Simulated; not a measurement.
Several starts with the same atoms were relaxed. LaH3. Multiplicity 1 throughout.

Calculation: PBE-D3(BJ)/def2-TZVP with def2 ECPs, restricted.

```csv
,start,first stationary point,final structure,point group,ΔE (kcal/mol)
A,T-shaped,first-order saddle (D3h; trigonal planar; against the end: sorted bond angles differing by up to 11°),"same bonds, pyramidal, angles summing to 326°",C3v,0.0
B,trigonal planar,first-order saddle (D3h; trigonal planar; against the end: sorted bond angles differing by up to 12°),"same bonds, pyramidal, angles summing to 326°",C3v,0.0
C,"pyramidal, angles summing to 284°",minimum,"same bonds, pyramidal, angles summing to 326°",C3v,0.0
```

A symmetric start tends to keep its symmetry and may stop on a saddle point; such points were followed down their imaginary modes. ΔE is the electronic energy of the final structure above the lowest one found. Bonds are judged by distance (1.2 times the sum of covalent radii, 1.32 for bridging hydrogen, 1.5 where pieces are held stiffly; atoms across a flat four-ring of two O, N, S or halogen bridges, and doubly bridged s-block atoms, are not joined). A few starts can't show that the lowest structure is among them.
Spin–orbit coupling is left out, which matters for heavy atoms.
